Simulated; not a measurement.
The curium ion Cm3+, 93 electrons, occupied as [Rn] 5f7. Method: Dirac Kohn-Sham, PBE, spin-unpolarised, spherical densities, finite nucleus; open shells are shared between the two j in proportion to 2j + 1; Fermi nuclear charge, rms radius 5.8153 fm; computed with a radial shooting solver on a logarithmic mesh with Libxc functionals.

Normalised radial functions P(r) = r R(r) (large component), r in bohr:

```
   r/bohr * 6p3/2, o 6d3/2 (the largest magnitude, 0.905, reaches the edge; | marks zero, & curves that meet)
   0.0029                             &
 0.003961                             &
 0.005412                             o*
 0.007393                             o*
   0.0101                             o *
   0.0138                             o  *
  0.01885                             |o  *
  0.02575                             |o   *
  0.03518                             | o  *
  0.04806                             |  &
  0.06566                           * |    o
  0.08971                       *     |    o
   0.1226                       *     | o
   0.1674                          o  *
   0.2287                       o     |        *
   0.3125                        o    |      *
   0.4235                       *     |  o
   0.5786               *             |         o
   0.7904                         *   |      o
     1.08                        o    |               *
    1.475            o                |                          *
    2.015       o                     |                     *
    2.753           o                 |          *
    3.761                   o         |  *
    5.139                          o  *
     7.02                             &
    9.591                             &
```

6p3/2: eigenvalue -46.668 eV, 4 radial nodes at r = 0.0591, 0.165, 0.377, 0.844 bohr, <r> = 1.72 bohr, 90 % of the charge inside 2.47 bohr. 6d3/2 (empty): eigenvalue -23.660 eV, 3 radial nodes at r = 0.143, 0.379, 0.956 bohr, <r> = 2.36 bohr, 90 % of the charge inside 3.48 bohr.

Timing: the calculation behind this needed 0.2 s of wall time on one thread (processor not recorded).
